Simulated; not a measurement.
Ionisation ladder of molybdenum, from Mo to Mo3+. Each ion is in the ground configuration listed by NIST, and IE = E(next ion) - E(this ion). Calculated with a radial shooting solver on a logarithmic mesh with Libxc functionals: Dirac Kohn-Sham, LDA (Slater exchange, Perdew-Wang correlation), spin-unpolarised, spherical densities, finite nucleus; open shells fill j = l - 1/2 first; Fermi nuclear charge, rms radius 4.4091 fm.

| species | configuration | E (hartree) | IE, Delta-SCF (eV) | IE, NIST (eV) | kind | error (eV) |
|---|---|---|---|---|---|---|
| Mo | [Kr] 4d5 5s1 | -4044.95913 | 7.155 | 7.092 | exp. | +0.063 |
| Mo+ | [Kr] 4d5 | -4044.69618 | 15.528 | 16.2 | semi-emp. | -0.632 |
| Mo2+ | [Kr] 4d4 | -4044.12552 | 27.043 | 27.1 | semi-emp. | -0.087 |
| Mo3+ | [Kr] 4d3 | -4043.13170 | 39.822 | 40.3 | semi-emp. | -0.508 |

Reference values: NIST Atomic Spectra Database (exp. = measured, semi-emp. = semi-empirical, theory = theoretical value adopted there). Errors are taken from the NIST values before rounding. The ionisation energy per charge of the ion left behind rises most, in proportion, at Mo2+ ([Kr] 4d4), from 7.764 to 9.014 eV. Against the entries that are not theoretical the mean signed error is -1.2 % and the largest -3.9 %. Spin polarisation and multiplet splitting are left out, so open shells lie too high by an amount that depends on their filling.

Beside tabulated values, note that spin-unpolarised runs miss the spin-polarisation part of the exchange energy of open shells.

Run times: 5 timed runs behind this took 0.09 to 2.7 s of wall time each (median 0.09 s), on one thread (processor not recorded).
